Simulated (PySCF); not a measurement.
Isomers of C5H4F3OP.

All values: PBE0/pcSseg-1 (PySCF) at GFN2-xTB geometries, gas phase, one conformer each.

(1) Rank by the lowest Hirshfeld charge on any atom, highest value first.
A. `Cc1oc(C(F)(F)F)cp1`
B. `CC1=CP=C(C(F)(F)F)O1`
C. `[CH:1]#[C:2][CH2:3][P@@H:4](=[O:5])[C:6]([F:7])=[C:8]([F:9])[F:10]` with C2–C3–P4–O5 -176°, C3–P4–C6–F7 -50°

(2) Rank by HOMO–LUMO gap, lowest first.
A. `CC1=C(C(F)(F)F)P=CO1`
B. `Cc1cpc(C(F)(F)F)o1`
C. `[CH:1]#[C:2][CH2:3][P@@H:4](=[O:5])[C:6]([F:7])=[C:8]([F:9])[F:10]` with C2–C3–P4–O5 -176°, C3–P4–C6–F7 -50°

## Answers

(1) A (-0.133 e), B (-0.145 e), C (-0.390 e).

(2) B (5.61 eV), A (5.98 eV), C (7.24 eV).

All values together:

| SMILES | μ (D) | HOMO (eV) | LUMO (eV) | lowest IAO charge (e) | highest IAO charge (e) | lowest Hirshfeld charge (e) | highest Hirshfeld charge (e) |
| --- | --- | --- | --- | --- | --- | --- | --- |
| C#CC[P@@H](=O)C(F)=C(F)F | 3.45 | -7.88 | -0.64 | -0.893 (O) | +1.425 (P) | -0.390 (O) | +0.409 (P) |
| Cc1cpc(C(F)(F)F)o1 | 4.10 | -7.29 | -1.69 | -0.441 (C) | +0.801 (C) | -0.145 (C) | +0.243 (C) |
| Cc1oc(C(F)(F)F)cp1 | 2.23 | -7.17 | -1.29 | -0.433 (C) | +0.803 (C) | -0.133 (C) | +0.254 (C) |
| Cc1occ(C(F)(F)F)p1 | 3.61 | -7.11 | -1.23 | -0.438 (C) | +0.810 (C) | -0.132 (C) | +0.250 (C) |
| Cc1ocpc1C(F)(F)F | 3.00 | -7.23 | -1.25 | -0.444 (C) | +0.806 (C) | -0.141 (C) | +0.251 (C) |

Conformers: `[CH:1]#[C:2][CH2:3][P@@H:4](=[O:5])[C:6]([F:7])=[C:8]([F:9])[F:10]` with C2–C3–P4–O5 -176°, C3–P4–C6–F7 -50°.

Time and hardware: 5 timed runs behind this (PBE0/pcSseg-1 NMR shielding; inputs of 14 atoms) needed 31 to 93 s of wall time each (median 35 s), on one thread of Arm Neoverse V1 or Arm Neoverse V2 (where recorded). Some hosts were shared with other jobs.
